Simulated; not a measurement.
Q: Predict a relaxed structure of AlCl2(CCH) (C₂HAlCl₂), charge 0, singlet, at PBE0-D4/def2-SVP.

A: 
```xyz
6

Al    0.658    0.966    0.098
Cl    1.591    1.444    1.901
Cl    0.924    2.246   -1.527
C    -0.400   -0.586   -0.059
C    -1.084   -1.591   -0.161
H    -1.688   -2.478   -0.251
```
Point group C2v (tolerance 0.1 Å). This is one stationary point.

Time and hardware: the PBE0-D4/def2-SVP relaxation behind this (6 atoms in its input) took 5.5 s on 4 threads of Arm Neoverse V2. The host was shared, and the program was a development build.
